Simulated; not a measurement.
PBE against PBE0 for disiloxane (SMILES [SiH3]O[SiH3]), multiplicity 1. Each level is taken at its own relaxed geometries (where no basis is named, def2-TZVP; correlated levels with the program's default frozen cores; DFT functionals carry a dispersion term only where D3 is named).

The structure compared is the lowest at PBE0 among those that both levels reach and that pass the checks made (modes over 15 cm⁻¹, clear bonding, no singlet with degenerate open orbitals and, where defined, T1 under 0.022 for singlets or 0.03 for open shells and <S²> within 0.1 of the pure value). Its geometry at PBE0 (essentially C2v):

```xyz
9

Si     1.4462    -0.3748     0.4918
O     -0.1782    -0.2615     0.3605
Si    -1.4734     0.3349    -0.4367
H      2.0194    -0.9855    -0.7363
H      2.0412     0.9739     0.6838
H      1.7599    -1.2273     1.6635
H     -1.4700    -0.1363    -1.8466
H     -1.4447     1.8210    -0.4241
H     -2.7000    -0.1445     0.2443
```
Charge 0, spin multiplicity 1.

```
quantity                                                       PBE   PBE0    MP2  PBE − PBE0
-----------------------------------------------------------  -----  -----  -----  ----------
Cs saddle (mode on H atoms) above the minimum (kcal/mol)       0.2    0.2    0.1         0.0
mean O–Si bond (Å)                                           1.653  1.634  1.642      +0.019
mean Si–H bond (Å)                                           1.495  1.485  1.477      +0.010
highest mode (cm⁻¹)                                           2187   2248   2317         -61
harmonic zero-point energy (kcal/mol)                        33.23  34.30  35.28       -1.06
```

Energy differences are electronic, without zero-point terms. The ab initio and DFT runs are restricted. MP2 started from a stationary point reached with PBE0/def2-TZVP. Only some starts were tried; other isomers or loose complexes may lie lower. Modes are matched by rank, not by symmetry. 

PBE0 is itself an approximate functional, so these are differences between two approximations. Differences are taken before rounding.
Bonds are judged by distance (1.2 times the sum of covalent radii, 1.32 for bridging hydrogen, 1.5 where pieces are held stiffly; atoms across a flat four-ring of two O, N, S or halogen bridges, and doubly bridged s-block atoms, are not joined).
